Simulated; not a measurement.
Input file:

```yaml
crystal:
  periodic: [false, false, false]
  atoms:
    - { symbol: Ge, position_ang: [0.0, 0.0, 0.0] }
    - { symbol: F, position_ang: [0.0, 0.0, 2.03] }
    - { symbol: Cl, position_ang: [2.0935, 0.0, -0.7393] }
    - { symbol: H, position_ang: [-0.73, 1.2648, -0.5162] }
    - { symbol: H, position_ang: [-0.73, -1.2648, -0.5162] }
    - { symbol: O, position_ang: [1.0856, 1.6372, 0.6527] }
    - { symbol: H, position_ang: [1.8625, 1.3234, 1.2167] }
    - { symbol: H, position_ang: [0.6576, 0.9917, 1.7453] }
basis:
  gaussian: { orbitals: def2-SVP }
hamiltonian:
  xc: pbe
  dispersion: d4
relax:
  f_tol: 0.15
  max_steps: 25
  restrain:
    - { distance: [0, 5], at: 1.77, k: 30.0 }
    - { distance: [7, 1], at: 0.92, k: 30.0 }
    - { distance: [0, 1], at: 2.88, k: 30.0 }
    - { distance: [7, 5], at: 2.21, k: 30.0 }
```

Run as:

```bash
$ dft run input.yaml --threads 2 --pin off --max-ram 3072MiB --backend cpu --events-out ev --progress --plain --runs-dir out
```

Hardware: 2 threads of Intel(R) Xeon(R) 6975P-C (Granite Rapids) (shared host).

**Question.** Roughly how long does this run take, and how much memory?

**Answer.** 19 s, with a peak of 0.16 GiB, for 20 ionic steps.
